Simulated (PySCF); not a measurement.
Compound: pivaloyl fluoride, C₅H₉FO.
Atom-mapped SMILES: `[CH3:1][C:2]([CH3:3])([CH3:4])[C:5](=[O:6])[F:7]` (hydrogens: H8, H9, H10 on C1; H11, H12, H13 on C3; H14, H15, H16 on C4)

Level of theory: PySCF, PBE0-D3(BJ)/def2-SVP geometry optimisation, gas phase.

Question: List the bond lengths, angles and torsions at this level.

Answer: 
| bond | length (Å) | order |
| --- | --- | --- |
| C1–C2 | 1.525 | single |
| C2–C3, C2–C4 | 1.535 | single |
| C2–C5 | 1.513 | single |
| C5=O6 | 1.183 | double |
| C5–F7 | 1.347 | single |
| C1–H8 and 8 like bonds | 1.100 | single |

Bonds in one row agree within 0.01 Å and their mean is given. Orders are formal, as drawn. A selection of angles:
| angle | degrees |
| --- | --- |
| C2–C1–H8 | 111.2 |
| C2–C1–H9 | 109.9 |
| H8–C1–H9 | 108.5 |
| C1–C2–C3 | 110.8 |
| C1–C2–C5 | 108.6 |
| C3–C2–C4 | 109.9 |
| C3–C2–C5 | 108.1 |
| C2–C5–O6 | 128.5 |
| C2–C5–F7 | 111.5 |
| O6–C5–F7 | 120.0 |

Dihedral angles: C1–C2–C5–O6 1° (synperiplanar).

The C–C distances run from 1.513 Å (C2–C5, drawn single) to 1.535 Å (C2–C3, drawn single), a spread of 0.022 Å. Of the pairs four or more bonds apart, F7···H15 is among the closest relative to their van der Waals radii: 2.52 Å, 94 % of the sum of Bondi's values.

Point group: Cs (every atom within 0.08 Å of its image). PBE0-D3(BJ)/def2-SVP frequencies: not computed here.

Hardware: Arm Neoverse V1, one thread, shared host with 32 logical CPUs at a one-minute load of 9.4. Cost: 74 s wall, 0.59 GiB resident at most. That covers the optimisation of the geometry.
